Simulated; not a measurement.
Reactions of C2H7AlOSi (`C=[C]([AlH2])[SiH2]O`).

Isolated molecules relaxed with PBE0-D4/def2-TZVP; ΔE leaves out vibrations. CBS: MP2 limit from def2 TZ/QZ plus the TZ coupled-cluster correction, frozen cores. This one scheme is used for every species, atoms too. Open shells (•) are unrestricted, without spin–orbit coupling. Spin–orbit coupling would lower the free atoms: a little for Al, C, O, Si. One conformer a species, not always the lowest. Close contacts that the SMILES don't draw, and that count in the energies: S···Al 2.57 Å in `C=[C]([AlH2])[SiH2]S`.

Problem. Order these by ΔE at CCSD(T)/CBS, lowest first. (Best estimate.)
A. `C=[C]([AlH2])[SiH2]O` + `[NH2][AlH2]` → `O[SiH2][NH][AlH2]` + `C=[CH][AlH2]`
B. `C=[C]([AlH2])[SiH2]O` + H–F → `C=C(F)[SiH2]O` + `[AlH3]`
C. `C=[C]([AlH2])[SiH2]O` → Al• + 2 C• + 7 H• + O• + Si•
D. `C=[C]([AlH2])[SiH2]O` + CH₃NH₂ → `C[NH][AlH2]` + `C=C[SiH2]O`
E. `C=[C]([AlH2])[SiH2]O` + H₂S → `C=[C]([AlH2])[SiH2]S` + H₂O
F. `C=[C]([AlH2])[SiH2]O` → `O[SiH]1C[CH2][AlH]1`
G. `C=[C]([AlH2])[SiH2]O` + H₂O → `C=[C](O)[AlH2]` + silanol

Solution. D (-19.7 kcal/mol), A (-14.2 kcal/mol), F (-0.2 kcal/mol), E (+2.7 kcal/mol), G (+20.3 kcal/mol), B (+24.7 kcal/mol), C (+1019.3 kcal/mol).

Largest T1 diagnostic: 0.018, for Al•.

Wall-clock times of runs on species here (2 to 12 atoms): PBE0-D4/def2-TZVP relaxation (16 runs), 0.6 s to 2.8 min each; PBE0-D4/def2-TZVP vibrational analysis (15 runs), 0.8 s to 4 min each. They ran on 2 to 4 threads of various AMD EPYC and Arm Neoverse processors (where recorded). Some hosts were shared with other jobs. The program was a development build.
